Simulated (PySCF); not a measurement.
H$_{2}$AlO$_{2}$, charge +1, singlet, geometry from GFN2-xTB (such geometries of metal compounds can be far from the true shape); MP2/6-31G in PySCF.

This input is right and runs as meant.

The PySCF input:
```python
from pyscf import gto, scf, mp

mol = gto.M(
    atom='''
Al    0.001321    0.023369    0.005604
O     1.237463    0.111111   -1.016951
H     1.881588    0.603802   -1.537268
O    -1.244159   -0.229572    0.988542
H    -1.845195    0.040093    1.691683
''',
    basis='6-31g',
    charge=1,
    spin=0,
    verbose=4,
)

mf = scf.RHF(mol)
mf.kernel()

pt = mp.MP2(mf)
pt.kernel()
print('E(MP2) = %.10f' % pt.e_tot)
```

It converges to -392.81655 Eh.

Edit:
```diff
     charge=1,
-    spin=0,
+    spin=2,
 )
-mf = scf.RHF(mol)
+mf = scf.UHF(mol)
 mf.kernel()
```

Q: What happens when this is run?

A: The spin was typed as 2, another state of the same parity. The run ends without an error, but with the wrong result: -392.59634 Eh against -392.81655 Eh for the correct input (138.2 kcal/mol). Signs: electrons (alpha, beta) 16, 14 in place of 15, 15; <S^2> 2.10 in place of 0.00; MP2 correlation energy -0.2709 Eh in place of -0.2794 Eh.

Edit:
```diff
 mf = scf.RHF(mol)
+mf.max_cycles = 200
+mf.conv_tol = 1e-2
 mf.kernel()
```

Q: What does the program do after this edit?

A: mf.max_cycles is no attribute (max_cycle is), and conv_tol is loose. The run ends without an error and gives nearly the same energy, 68.7 µEh from the correct input's -392.81655 Eh.

Edit:
```diff
     atom='''
-Al    0.001321    0.023369    0.005604
-O     1.237463    0.111111   -1.016951
-H     1.881588    0.603802   -1.537268
-O    -1.244159   -0.229572    0.988542
-H    -1.845195    0.040093    1.691683
+Al    0.00132080    0.02336884    0.00560416
+O     1.23746324    0.11111106
+H     1.88158776    0.60380242   -1.53726831
+O    -1.24415863   -0.22957239    0.98854196
+H    -1.84519501    0.04009327    1.69168308
 ''',
```

Q: What happens when this is run?

A: The z coordinate of atom 2 was lost. The program stops before any SCF cycle: `ValueError: Coordinates error in O     1.23746324    0.11111106`.

Edit:
```diff
     atom='''
-Al    0.001321    0.023369    0.005604
-O     1.237463    0.111111   -1.016951
-H     1.881588    0.603802   -1.537268
-O    -1.244159   -0.229572    0.988542
-H    -1.845195    0.040093    1.691683
+Al    0.00132080    0.02336884    0.00560416
+0     1.23746324    0.11111106   -1.01695056
+H     1.88158776    0.60380242   -1.53726831
+O    -1.24415863   -0.22957239    0.98854196
+H    -1.84519501    0.04009327    1.69168308
 ''',
```

Q: Predict the outcome of the edited job.

A: The element symbol of atom 2 was typed as 0. The program stops before any SCF cycle: `pyscf.lib.exceptions.BasisNotFoundError: Basis set not found for X in 6-31g`.
